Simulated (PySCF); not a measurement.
## Where the electron goes

C3H8SSi.
Geometry (PBE0-D3(BJ)/def2-SVP, Å), atoms numbered from 1 in this order:
```
atom  x, y, z in Å
Si1   -2.2899    0.3265    0.2739
S2    -0.4878    1.4778    0.4231
C3     0.6930    0.1208    0.5078
C4     1.0136   -0.7002   -0.7089
C5     2.0067    0.2953   -0.1938
H6    -2.2881   -0.5228   -0.9560
H7    -2.4602   -0.5641    1.4624
H8    -3.4101    1.3096    0.2130
H9     0.7104   -0.3870    1.4769
H10    0.4827   -0.4551   -1.6323
H11    1.2094   -1.7660   -0.5638
H12    2.9032   -0.0655    0.3166
H13    2.1490    1.2136   -0.7692
```

Theory: TDDFT CAM-B3LYP/def2-SVPD, vertical, gas phase, core orbitals frozen in the response (PySCF 2.14.0, density-fitted response routines).

Kohn–Sham orbitals with the atoms that hold most of them (Löwdin shares over 4%, at most four atoms; ? is withheld):

| orbital | ε (eV) | atoms |
| --- | --- | --- |
| HOMO-3 | -10.91 | Si1 23%, C3 14%, H6 14%, H8 13% |
| HOMO-2 | -10.37 | C5 26%, C4 23%, S2 15%, C3 14% |
| HOMO-1 | -9.43 | S2 37%, C3 20%, C5 13%, Si1 12% |
| HOMO | -8.24 | ? |
| LUMO | 1.02 | ? |
| LUMO+1 | 1.24 | Si1 31%, S2 22%, C4 8%, H8 7% |
| LUMO+2 | 1.54 | S2 43%, Si1 10%, C3 9%, H9 7% |

(1) Give the leading atoms of the HOMO.

(2) Which atoms hold the LUMO, and with what shares?

(3) How does S1 compare with the orbital gap of 9.26 eV?

## Answers

(1) S2 (bonded to C and Si) 66%; C3 (bonded to 2 C, S and H) 9%; Si1 (bonded to S and 3 H) 9%; C4 (bonded to 2 C and 2 H) 6%. By element: sulfur 66%, carbon 15% or more, silicon 9%.

(2) Si1 (bonded to S and 3 H) 33%; S2 (bonded to C and Si) 30%; H6 (bonded to Si) 12%; H7 (bonded to Si) 11%. By element: silicon 33%, sulfur 30%, hydrogen 23% or more.

(3) S1 is at 5.75 eV (f = 0.0067), 3.50 eV below the gap, made of HOMO→LUMO (64%), HOMO→LUMO+2 (16%), HOMO→LUMO+4 (11%). Without the coupling terms of the response equations the lowest excitation would equal the gap.

Next come S2 at 6.31 eV (f 0.016), HOMO→LUMO+1 (54%), HOMO→LUMO+2 (26%), HOMO→LUMO (12%); S3 at 6.84 eV (f 0.0050), HOMO→LUMO+1 (39%), HOMO→LUMO+2 (32%), HOMO→LUMO (14%); S4 at 7.09 eV (f 0.0009), HOMO→LUMO+6 (56%), HOMO→LUMO+4 (26%); S5 at 7.20 eV (f 0.0079), HOMO-1→LUMO (30%), HOMO→LUMO+7 (20%), HOMO-1→LUMO+2 (9%).

Löwdin shares depend on the basis, the more so with diffuse functions.

One conformer stands for the species.

The TDDFT CAM-B3LYP/def2-SVPD run behind this (13 atoms in its input) needed 22 s on one thread (processor not recorded).
